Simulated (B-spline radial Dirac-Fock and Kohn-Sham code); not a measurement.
## Magnetic form factor of the 5d shell of No²⁷⁺

System: the No²⁷⁺ ion, configuration [Xe] 4f14 5d7.

The run's input, task.json:

```json
{"items": [{
  "Z": 102,
  "q": 27,
  "cfg": [[1, 0, 2], [2, 0, 2], [2, 1, 6], [3, 0, 2], [3, 1, 6], [3, 2, 10], [4, 0, 2], [4, 1, 6], [4, 2, 10], [4, 3, 14], [5, 0, 2], [5, 1, 6], [5, 2, 7]],
  "A": 259,
  "rrms": 5.8989,
  "do": ["scatter"],
  "s": [0.0, 0.06, 0.07, 0.09, 0.12, 0.15, 0.19, 0.24, 0.3, 0.37, 0.47, 0.59, 0.75, 0.94, 1.18, 1.49, 1.88, 2.36, 2.98, 3.75, 4.72, 5.94, 7.49],
  "pz": [0, 0.1, 0.13, 0.18, 0.23, 0.31, 0.41, 0.54, 0.71, 0.94, 1.2, 1.7, 2.2, 2.9, 3.8, 5.1, 6.7, 8.9, 12.0, 16.0, 21.0],
  "hv_scatter": [1000, 2000, 20000, 30000, 100000, 200000, 500000, 1000000]
}]}
```

Launch: `python xray_run.py task.json out`

The computed values come from a radial atomic solver: Dirac-Fock densities. ⟨j_K⟩ is the integral of the 5d radial density with the spherical Bessel function j_K(4πsr), s = sin θ/λ.

```
s (Å⁻¹)     ⟨j0⟩    ⟨j2⟩    ⟨j4⟩
      0   1.0000  0.0000  0.0000
   0.06   0.9879  0.0048  0.0000
   0.07   0.9835  0.0066  0.0000
   0.09   0.9729  0.0108  0.0000
   0.12   0.9522  0.0190  0.0001
   0.15   0.9261  0.0291  0.0003
   0.19   0.8837  0.0455  0.0007
   0.24   0.8199  0.0695  0.0018
    0.3   0.7310  0.1017  0.0043
   0.37   0.6162  0.1406  0.0091
   0.47   0.4466  0.1913  0.0208
   0.59   0.2600  0.2324  0.0421
   0.75   0.0780  0.2409  0.0783
   0.94  -0.0210  0.1903  0.1176
   1.18  -0.0179  0.0901  0.1351
   1.49   0.0396  0.0034  0.0990
```

Radial moments of the shell: ⟨r²⟩ = 0.4599, ⟨r⁴⟩ = 0.2949, ⟨r⁶⟩ = 0.2417 in powers of bohr.
